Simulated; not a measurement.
Input (PBE-QIDH/def2-TZVPD):

Input:
```yaml
crystal:
  periodic: [false, false, false]
  atoms:
    - {symbol: F, position_ang: [2.25576051, -0.41952605, -0.57844052]}
    - {symbol: C, position_ang: [1.75431995, 0.48738986, 0.20175975]}
    - {symbol: C, position_ang: [0.52157768, 0.76549204, 0.55698058]}
    - {symbol: C, position_ang: [-0.70044407, 0.02774263, 0.09750590]}
    - {symbol: F, position_ang: [-1.37242207, -0.48937121, 1.14748173]}
    - {symbol: F, position_ang: [-0.41857019, -0.98072877, -0.74042449]}
    - {symbol: F, position_ang: [-1.55344562, 0.85937924, -0.53667018]}
    - {symbol: H, position_ang: [0.34537502, 1.58847401, 1.23500382]}
basis:
  gaussian:
    orbitals: def2-TZVPD
hamiltonian:
  xc: {name: PBE-QIDH}
magnetization: {spin_polarized: true, initial_magnetization: 1}
correlation: {electrons: outside_noble_gas}
```

End of the output:

```
integrals: 0.75 GiB planned
1829 factors; integrals over basis functions are off by at most 1.0e-3 eV
0.44 GiB of the device are held for the grids
1.46 GiB of device memory are held for the factors and their scratch space
mean field: 2.65 GiB planned
mean field evaluation 1: about -13963.3226 eV, gradient 3.3e1 eV
mean field evaluation 2: about -13963.4389 eV, gradient 3.3e1 eV
mean field evaluation 4: about -13967.4521 eV, gradient 2.9e0 eV
mean field evaluation 8: about -13967.5444 eV, gradient 4.2e-1 eV
mean field evaluation 16: about -13967.5597 eV, gradient 1.7e-2 eV
mean field -13967.55971536 eV, -513.2983519874 hartree, gradient 3.4e-6 eV, S^2 0.802593; 0 other end points of the search recorded, 0 dependent functions left out
7 core orbitals not correlated
reference -13967.55973281 eV, -513.2983526286 hartree; 21, 20 occupied and 252, 253 virtual orbitals, 1829 factors
second order -43.23604088 eV of doubles, -0.00000000 eV of singles
Total energy: -13981.97174643 eV, -513.8279843606 hartree
```
